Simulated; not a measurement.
Th I, 90 electrons, occupied as [Hg] 6p5.75 6d2.25 7s2 (fractional occupations, a model configuration). All-electron calculation, Dirac Kohn-Sham, LDA (Slater exchange, VWN5 correlation), spin-unpolarised, spherical densities, finite nucleus; open shells fill j = l - 1/2 first; Fermi nuclear charge, rms radius 5.7848 fm. Program: a radial shooting solver on a logarithmic mesh with Libxc functionals.

Radial electron density D(r) = 4 pi r^2 rho(r):

| r (bohr) | D(r) (e/bohr) |
|---|---|
| 0.001715 | 40.54 |
| 0.002362 | 58.54 |
| 0.003227 | 80.27 |
| 0.004444 | 104.6 |
| 0.00612 | 126.0 |
| 0.008428 | 137.4 |
| 0.01161 | 134.3 |
| 0.01598 | 123.5 |
| 0.02201 | 124.6 |
| 0.03031 | 149.7 |
| 0.04174 | 172.9 |
| 0.05749 | 157.6 |
| 0.07917 | 139.6 |
| 0.1082 | 162.7 |
| 0.1489 | 149.1 |
| 0.2051 | 102.3 |
| 0.2825 | 117.2 |
| 0.389 | 92.69 |
| 0.5357 | 45.37 |
| 0.7377 | 34.28 |
| 1.016 | 19.61 |
| 1.399 | 10.11 |
| 1.927 | 5.943 |
| 2.632 | 2.790 |
| 3.625 | 1.350 |
| 4.992 | 0.5366 |
| 6.874 | 0.1038 |
| 9.467 | 0.007239 |
| 13.04 | 0.0001417 |

D(r) has 4 maxima, at r = 0.00920, 0.0434, 0.121, 0.301 bohr, and minima at 0.0186, 0.0767, 0.215 bohr, inside which lie 2.06, 10.92, 30.06 electrons.

The calculation behind this needed 0.15 s (wall time) on one thread (processor not recorded).
